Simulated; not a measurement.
A set of 12 reactions (silylene extrusion), with CCSD(T)/CBS values in kJ/mol:

```
                                          reaction      ΔE
            `C=C=C(O)[SiH3]` → `C=C=CO` + `[SiH2]`   239.8
          `F[SiH2]C(Cl)Br` → `FC(Cl)Br` + `[SiH2]`   452.0
                `N[Si](N)(N)Cl` → `NN` + `N[Si]Cl`   441.5
                  `FC[SiH](F)F` → `FCF` + `F[SiH]`   390.0
  `C[Si@H](O)[Si@H](O)F` → `C[SiH](O)F` + `O[SiH]`   160.5
                      `O[SiH](F)F` → F₂ + `O[SiH]`  1052.4
`F[Si@@H]1O[C@H]1[SiH3]` → `F[SiH]1CO1` + `[SiH2]`   236.1
                `B[Si](O)(F)Cl` → `BCl` + `O[Si]F`   127.0
                   `C[SiH](O)Cl` → CH₄ + `O[Si]Cl`   138.3
      `C[O][AlH][SiH2]S` → `C[O][AlH2]` + `[SiH]S`   170.8
        `N[SiH2]C[SiH2]N` → `NC[SiH2]N` + `[SiH2]`   388.4
           `CC[SiH2][AlH2]` → `[AlH3]` + `CC[SiH]`   236.5
```

Program: an electronic-structure code. Geometries: PBE0-D4/def2-TZVP. ΔE: electronic, gas phase. CCSD(T)/CBS adds triple-zeta CCSD(T) − MP2 to the extrapolated MP2 energy (def2 sets, frozen cores). This one scheme is used for every species. Functionals use def2-TZVPP. B3LYP here is the variant with VWN-RPA as its local correlation; programs differ in this. For Br outer-core shells are correlated without core-valence functions, which leaves a few kJ/mol of doubt a bond. Scalar relativity is left out up to krypton. One conformer a species, not always the lowest.

(1) Give the mean, mean absolute and largest difference (level minus CCSD(T)/CBS, kJ/mol) for: PBE-D4, r2SCAN-D4, ωB97X-V, ωB97M-V, PBE, PBE0, B3LYP, HF/def2-TZVPP, MP2/def2-TZVPP, CCSD/def2-TZVPP, CCSD(T)/def2-TZVPP, MP2/def2-QZVPP, SCS-MP2/def2-QZVPP, CCSD/CBS(def2). (Estimate.)

The largest T1 diagnostic in the set is 0.016, for `[SiH]S` (customary mark 0.02).

CCSD(T)/CBS is a level of theory with its own doubt, and the functionals carry their triple-zeta basis error, so these figures describe this set and don't rank the functionals.

## Answers

(1) Computed: 
```tsv
level	mean	mean absolute	largest
PBE-D4	-12.5	18.0	-73.2
r2SCAN-D4	12.5	13.6	20.5
ωB97X-V	3.2	8.2	-17.3
ωB97M-V	-11.3	11.3	-23.6
PBE	-21.4	22.1	-77.3
PBE0	-4.1	9.6	-27.1
B3LYP	-26.2	26.2	-39.9
HF/def2-TZVPP	-11.3	19.5	48.4
MP2/def2-TZVPP	12.5	12.5	31.6
CCSD/def2-TZVPP	-10.0	10.0	-16.2
CCSD(T)/def2-TZVPP	-8.9	8.9	-20.3
MP2/def2-QZVPP	18.0	18.0	45.8
SCS-MP2/def2-QZVPP	5.0	6.1	19.8
CCSD/CBS(def2)	-1.1	3.7	12.0
```

Wall-clock times of runs on species here (2 to 15 atoms): PBE-D4/def2-TZVPP single point (32 runs), 0.3 to 7.5 s each on 2 to 4 threads, plus one NVIDIA H100 GPU for one of the runs; B97M-V/def2-TZVPP single point (27 runs), 0.55 to 16 s each on 2 to 4 threads; CCSD(T)/def2-TZVPP single point (32 runs), 0.35 s to 3.7 min each on 2 to 4 threads, plus one NVIDIA H100 GPU for 2 of the runs; PBE0-D4/def2-TZVP vibrational analysis (27 runs), 0.9 s to 3.9 min each on 2 to 4 threads, plus one NVIDIA H100 GPU for one of the runs. They ran on various AMD EPYC and Arm Neoverse processors (where recorded). Some hosts and some GPUs were shared with other jobs. The program was a development build.
